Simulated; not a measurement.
One change: `[SiH3][CH2][AlH][Br]` becomes `[SiH3][CH2][AlH][CH2]Cl`.

PBE0-D4/def2-TZVP geometries, multiplicity 1. Each molecule was computed in one conformer, which needn't be the lowest.

Scalar relativity is left out up to krypton.

| property | `[SiH3][CH2][AlH][Br]` |
| --- | --- |
| HOMO–LUMO gap (ωB97M-V/def2-TZVPP) / eV | 10.42 |
| size of the dipole moment (ωB97M-V/def2-TZVPP) / D | 1.86 |
| size of the dipole moment (PBE/def2-TZVPP) / D | 1.75 |
| LUMO energy (B3LYP/def2-TZVPP) / eV | -1.62 |
| HOMO energy (PBE0/def2-TZVPP) / eV | -8.07 |
| size of the dipole moment (B3LYP/def2-TZVPP) / D | 1.83 |

Task: What does the change do to each property? (An estimate is asked.)

Result: Computed: 
```csv
property,`[SiH3][CH2][AlH][CH2]Cl`,shift
HOMO–LUMO gap (ωB97M-V/def2-TZVPP) / eV,11.07,0.65
size of the dipole moment (ωB97M-V/def2-TZVPP) / D,0.90,-0.96
size of the dipole moment (PBE/def2-TZVPP) / D,0.97,-0.78
LUMO energy (B3LYP/def2-TZVPP) / eV,-0.91,0.71
HOMO energy (PBE0/def2-TZVPP) / eV,-7.92,0.15
size of the dipole moment (B3LYP/def2-TZVPP) / D,0.89,-0.94
```

With PBE0 the HOMO rises by 0.15 eV and the LUMO rises by 0.75 eV, so the gap widens by about 0.60 eV. PBE moves the HOMO by 0.17 eV and ωB97M-V by 0.11 eV. Dipoles are sizes alone; their direction can turn.

B3LYP here is the variant with VWN-RPA as its local correlation; programs differ in this.

Spin–orbit coupling is left out; it splits and shifts lone-pair levels of the heavy atoms by tenths of an eV.

Positive LUMOs are unbound, so they and the gaps depend on the basis.

Wall times of runs on species here (10 to 13 atoms): PBE0-D4/def2-TZVPP single point (2 runs), 1.6 to 3.6 s each; wB97M-V/def2-TZVPP single point (2 runs), 5.5 to 14 s each; PBE0-D4/def2-TZVP relaxation (2 runs), 44 to 60 s each. They ran on 4 threads of AMD EPYC 9R45 or Arm Neoverse V1. The hosts were shared, and the program was a development build.
